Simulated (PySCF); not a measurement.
Problem. Write a Z-matrix for `COCCC(F)(F)F` as optimised with GFN2-xTB.

Solution. 
Z-matrix in Å and degrees, rows numbered from 1:
```
C 
O   1  1.4059
C   2  1.4051  1  113.01
C   3  1.5286  2  107.78  1  -179.99
C   4  1.5120  3  111.11  2  -179.99
F   5  1.3423  4  112.55  3    59.86
F   5  1.3422  4  112.54  3   -60.15
F   5  1.3406  4  112.14  3   179.86
H   1  1.0875  2  106.38  3   179.93
H   1  1.0966  2  111.24  3    60.65
H   1  1.0966  2  111.23  3   -60.81
H   3  1.1016  2  110.44  1    59.88
H   3  1.1016  2  110.44  1   -59.73
H   4  1.0907  3  109.90  2    59.79
H   4  1.0906  3  109.78  2   -59.81
```

Of the pairs four or more bonds apart, F6···H12 is among the closest relative to their van der Waals radii: 2.60 Å, 98 % of the sum of Bondi's values. All 3 C–F bonds measure 1.341 to 1.342 Å.

Structure optimised with GFN2-xTB, isolated species.

Point group: Cs (tolerance 0.08 Å). GFN2-xTB frequencies: not computed here. One conformer, not necessarily the lowest (C1–O2–C3–C4 180°, O2–C3–C4–C5 180°).

Cost: the PBE0/pcSseg-1 NMR shielding run behind this (15 atoms in its input) needed 21 s of wall time on one thread (processor not recorded).
